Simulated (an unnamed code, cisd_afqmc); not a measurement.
System: KI, charge 1, doublet. KI+ (parent SMILES [K][I], doublet).
B3LYP-D3(BJ)/def2-TZVP minimum from the unnamed code:
```xyz
2

K      0.0000     0.0000    -2.6587
I      0.0000     0.0000     0.9531
```
Charge +1, spin multiplicity 2.

Total energies in def2-TZVPP, 7 correlated electrons, 18 frozen orbitals. Open shells are spin-unrestricted; no spin-orbit coupling. Correlated methods leave the cores frozen (noble-gas shells, and filled d and f shells in the p block). Past Kr the def2 sets carry scalar-relativistic core potentials. AFQMC is phaseless with a CISD trial state; ± is one standard error, without the phaseless bias. Outlying blocks are dropped, and bars are widened where a walk drifts. Over all cases where full CI ran beside it in this data, AFQMC minus full CI had a median of +0.1 mEh and passed +0.4 mEh in a tenth of the cases. Spin-orbit terms, left out, reach several kcal/mol for Br and I, and more for heavier atoms. The spin of IK+ (parent SMILES [K][I], doublet) was assumed, and the state is the lowest solution found for it.

The bar of a AFQMC/CISD walk is widened from 0.10 to 0.21 mEh, since its halves differ by 0.42 mEh.

| method | program | energy (Eh) | minus CCSDT(Q) (mEh) |
|---|---|---|---|
| HF | unnamed code | -895.67231 | 136.19 |
| MP2 | unnamed code | -895.78555 | 22.95 |
| CCSD | unnamed code | -895.80381 | 4.69 |
| CCSD(T) | unnamed code | -895.80784 | 0.66 |
| CCSDT(Q) | unnamed code | -895.80850 | 0.00 |
| AFQMC/CISD | cisd_afqmc | -895.8081 | 0.4 ± 0.21 |

Rough core times of the unnamed code's runs on a shared machine: CCSD(T) 20 s, CCSDT(Q) 2 min.
